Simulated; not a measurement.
Species: the plutonium ion Pu13+. Configuration: [Xe] 4f14 5d9 5f2 6s2 (not the ground configuration). Calculated with a radial shooting solver on a logarithmic mesh with Libxc functionals: non-relativistic Kohn-Sham, PBE, spin-polarised, spherical densities, point nucleus; open shells are filled with parallel spins first (spin-orbit coupling, left out, can overturn this in heavy ions); relativity is left out, which matters for an element this heavy.

Normalised radial functions P(r) = r R(r), r in bohr:

r           5f up
0.001452   0.0000
0.001663   0.0000
0.001921   0.0000
0.002218   0.0000
0.002562   0.0000
0.002958   0.0000
0.003389   0.0000
0.003914   0.0000
0.004521   0.0000
0.005221   0.0000
0.005981   0.0000
0.006908   0.0000
0.007978   0.0001
0.009213   0.0001
0.01064    0.0002
0.01219    0.0003
0.01408    0.0006
0.01626    0.0009
0.01878    0.0016
0.02169    0.0026
0.02484    0.0042
0.02869    0.0070
0.03314    0.0112
0.03827    0.0179
0.0442     0.0281
0.05063    0.0424
0.05848    0.0641
0.06753    0.0949
0.07799    0.1371
0.09007    0.1925
0.1032     0.2576
0.1192     0.3386
0.1376     0.4272
0.159      0.5141
0.1836     0.5852
0.2103     0.6220
0.2429     0.6109
0.2805     0.5325
0.324      0.3781
0.3741     0.1507
0.4286    -0.1157
0.495     -0.4234
0.5717    -0.7189
0.6603    -0.9598
0.7564    -1.1036
0.8736    -1.1472
1.009     -1.0796
1.165     -0.9226
1.346     -0.7129
1.542     -0.5050
1.78      -0.3107
2.056     -0.1660
2.375     -0.0753
2.743     -0.0281
3.142     -0.0090
3.629     -0.0021
4.191     -0.0004

5f up: eigenvalue -208.27 eV, 1 radial node at r = 0.405 bohr, <r> = 0.962 bohr, 90 % of the charge inside 1.42 bohr.

The run behind this took 0.28 s on one thread (processor not recorded).
